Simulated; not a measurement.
Lv I, configuration [Rn] 5f14 6d10 7s2 7p4 (a chosen configuration; the ground configuration is not known). Calculated with a radial shooting solver on a logarithmic mesh with Libxc functionals: scalar-relativistic Kohn-Sham, LDA (Slater exchange, VWN5 correlation), spin-polarised, spherical densities, finite nucleus; open shells are filled with parallel spins first (spin-orbit coupling, left out, can overturn this in heavy ions); Fermi nuclear charge, rms radius 6.12 fm (estimated from 0.836 A^(1/3) + 0.57 fm).

Radial electron density D(r) = 4 pi r^2 rho(r):

r (bohr)  D(r) (e/bohr)   spin D(r)
0.001829          135.2   -0.000115
0.002146          149.0  -0.0000847
0.002518          161.9  -0.0000264
0.002955          173.2   0.0000734
0.003468          181.9    0.000234
0.00407           187.3    0.000482
0.004776          188.6    0.000854
0.00556           185.9     0.00136
0.006524          179.3     0.00211
0.007656          170.2     0.00313
0.008985          160.9     0.00447
0.01054           154.7     0.00613
0.01237           155.2     0.00804
0.01452           164.7     0.01000
0.01704           183.6      0.0116
0.02              208.4      0.0123
0.02347           232.0      0.0114
0.02754           245.5     0.00858
0.03232           242.9     0.00408
0.03792           225.5   -0.000535
0.0445            204.0    -0.00261
0.05222           194.2    0.000391
0.06129           205.5     0.00848
0.07192           230.4      0.0171
0.0844            246.5      0.0188
0.09904           234.6      0.0105
0.1162            200.3  0.00000884
0.1364            172.9     0.00237
0.1601            174.5      0.0205
0.1878            191.5      0.0337
0.2204            188.1      0.0211
0.2587            150.7  -0.0000169
0.3035            105.0      0.0126
0.3562            82.50      0.0549
0.418             83.01      0.0625
0.4906            83.46      0.0138
0.5757            71.20    -0.00635
0.6756            53.09      0.0704
0.7928            38.81       0.164
0.9229            30.26       0.144
1.083             23.63      0.0172
1.271             17.61     -0.0460
1.492             12.33       0.103
1.75              8.277       0.428
2.054             5.473       0.748
2.41              3.612       0.899
2.829             2.358       0.838
3.319             1.476       0.633
3.895            0.8472       0.393
4.571            0.4259       0.199
5.364            0.1800      0.0806
6.295           0.06172      0.0255
7.387           0.01662     0.00609
8.669          0.003408     0.00104
10.17         0.0005146    0.000120

D(r) has 5 maxima, at r = 0.00463, 0.0291, 0.0858, 0.200, 0.460 bohr, and minima at 0.0113, 0.0522, 0.147, 0.380 bohr, inside which lie 1.76, 10.44, 30.32, 62.92 electrons.

The run behind this took 0.35 s of wall time on one thread (processor not recorded).
